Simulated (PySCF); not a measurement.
GeH, SMILES [GeH] (connectivity only; charge and spin as stated), charge +1, multiplicity 1. Heavy atoms are numbered as in [GeH:1]. Hydrogens are named by the atom that carries them.

Geometry: PBE0-D3(BJ)/def2-TZVPD. The spin state was assumed, not searched.

Calculation: B3LYP/def2-TZVPD (PySCF).

Mulliken values depend strongly on the basis, most of all with diffuse functions as here. ESP charges are fitted to the potential on shells at 1.4 to 2.0 van der Waals radii. Atomic charges (e), one atom of each kind:

```tsv
atom	ESP fit	Mulliken	meta-Löwdin	IAO
Ge1 (GeH)	0.99	0.99	1.01	1.04
H on Ge1	0.01	0.01	-0.01	-0.04
```
